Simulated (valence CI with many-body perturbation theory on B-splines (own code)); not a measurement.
# Questions on Th¹⁹⁺

Level of theory: relativistic CI+MBPT: three valence electrons over a frozen Dirac-Fock core [Xe] 4f14, radial functions for each j: 9 s, 9 p, 10 d, 8 f, 5 g, 3 h, 1 i, with the one-electron correlation potential Σ1, the two-electron term Σ2, the three-electron term Σ3, Breit, model QED; selected CI, second order for the rest (own B-spline code, finite nucleus).

No measured levels were compared; by estimate terms of the open shell hold to 2 to 4 % of their energy, and close levels can change places. Only levels of the ground parity were solved; by the run's estimate the other parity begins above the list, which can be wrong where configurations are misplaced.

Levels are named by their leading jj configuration (3d3/2^4 stands for four electrons in 3d with j = 3/2), which in mixed levels can hold well under half, so a name can repeat and another be missing.

Rates and lifetimes use the calculated energies. Strong lines usually hold to 10 to 20 %, long lifetimes can be off by a factor of two.

Q: What is the ground level?

A: (5d3/2^3) J=3/2, composition 52 % 5d³ ⁴F + 34 % 5d³ ²D + 9 % 5d³ ²P, g = 0.677.

Q: How well does LS coupling describe the low levels?

A: Among the lowest 19 levels the leading LS term, summed over configurations, holds 58 % on average. For single configurations the figures are 58 % in LS and 95 % in jj coupling. Terms mix most in the J = 3/2 level at 8.328 eV, where the leading one holds 40 %.

Q: What is the ionisation energy?

A: 452.7 eV; NIST lists 451 ± 4 eV (theoretical).

Q: Name the longest-lived excited levels whose lifetime is computed, and their main decay.

A: (5d3/2^2 5d5/2) J=9/2 at 9.275 eV lives 18.1 s, mostly by M1 to (5d3/2^2 5d5/2) J=7/2.

Timing: the calculation behind this took 91 s (wall time) on one thread of Arm Neoverse V1. The host was shared with other jobs.
